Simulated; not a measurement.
A nudged elastic band was laid between two geometries of Cl4FTa + H2 (8 atoms, charge 0, multiplicity 1).

The calculation used RKS PBE-D4/def2-SVP.

```yaml
movable_images: 7
climbing_image: yes
spring: 5.0 eV/Å²
optimiser: quadratic models (default)
start_path: through a guess of the saddle point
force_threshold: 0.05 eV/Å
iteration_limit: 60
end_points: relaxed
```

Initial state:

```xyz
8
Properties=species:S:1:pos:R:3
Ta -0.190 0.334 0.073
F 1.668 0.475 0.291
Cl -0.354 0.648 2.389
Cl 0.237 -0.070 -2.195
Cl -1.419 2.211 -0.379
Cl -1.433 -1.598 0.215
H 1.513 -2.690 0.717
H 2.127 -2.228 0.725
```

Final state:

```xyz
8
Properties=species:S:1:pos:R:3
Ta -0.276 -0.370 0.163
F 2.029 0.372 0.334
Cl -0.244 -0.319 2.491
Cl 0.312 -1.011 -1.998
Cl -0.426 1.901 -0.205
Cl -2.350 -1.322 0.052
H 1.022 -1.580 0.510
H 2.083 -0.591 0.489
```

(1) What changes between the two ends?

(2) Give the energies along the band, and the barrier.

(3) What is the geometry of the highest image?

(4) What are the harmonic wavenumbers there?

Results:

(1) Bonds broken: H7–H8. Bonds formed: Ta1–H7, F2–H8. Cl4FTa + H2 becomes Cl4FH2Ta.

(2) The run converged. The highest image is number 7 of 0 to 8, 1.28 eV above the first end and 0.05 eV above the last; the last end lies 1.23 eV above the first. A vibrational analysis at the climbing image gives one clearly imaginary mode, 410i cm⁻¹: a first-order saddle point. The orbitals stay closed-shell, which can raise the energy where a bond breaks towards radicals; this wasn't checked here.

```csv
image,path coordinate (Å),energy (eV),H7–H8 (Å),Ta1–H7 (Å),F2–H8 (Å)
0,0.00,0.00,0.77,3.53,2.78
1,0.48,0.01,0.77,3.19,2.63
2,0.96,0.02,0.77,2.88,2.56
3,1.44,0.05,0.77,2.70,2.46
4,1.91,0.12,0.77,2.63,2.26
5,2.39,0.30,0.78,2.37,1.96
6,2.87,0.78,0.82,2.09,1.57
7,3.35,1.28,1.08,1.90,1.12
8,3.74,1.23,1.45,1.81,0.98
```

(3) 
```xyz
8
Properties=species:S:1:pos:R:3
Ta -0.179 -0.312 0.167
F 1.926 0.420 0.330
Cl -0.198 -0.393 2.495
Cl 0.358 -1.001 -1.993
Cl -0.568 1.918 -0.187
Cl -2.247 -1.299 0.046
H 1.209 -1.561 0.500
H 1.850 -0.690 0.479
```

(4) 410i, 62, 102, 118, 141, 142, 173, 184, 351, 371, 385, 394, 667, 726, 1093, 1229, 1631, 1890 cm⁻¹.

The run took 2.8 min on 4 threads of Arm Neoverse V1 (shared host), peak memory 0.21 GiB.
